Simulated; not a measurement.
Mulliken charges of C2H2BrN (`NC#CBr`) from PBE/def2-TZVPP (PBE0-D4/def2-TZVP geometry).

```
atom   x (Å)   y (Å)   z (Å)  charge (e)
  N1   0.345   1.111   0.365      -0.273
  C2  -0.078  -0.073  -0.106       0.203
  C3  -0.491  -1.104  -0.569      -0.394
 Br4  -1.106  -2.632  -1.259       0.087
  H5   1.324   1.305   0.219       0.188
  H6   0.048   1.329   1.304       0.188
```

Question: By hand: the dipole of these point charges (1 e Å = 4.8032 D).

Answer: Σ q r = (0.245, 0.383, 0.280) e Å, of length 0.534 e Å = 2.56 D.

Question: How does the dipole of the full density compare? (An estimate is asked.)

Answer: Computed: (0.261, 0.271, 0.301) e Å, 2.31 D; the point charges give 1.11 times that, at 12° from its direction.

Point charges leave out the atoms' own dipoles, such as those of lone pairs, and Mulliken's split depends on the basis, so the close match here is no proof of good charges.

Wall times of runs on this molecule (6 atoms): PBE0-D4/def2-TZVPP single point, 2.6 s; PBE0-D4/def2-TZVP relaxation, 16 s; PBE0-D4/def2-TZVP vibrational analysis, 46 s. They ran on 4 threads (processor not recorded). The program was a development build.
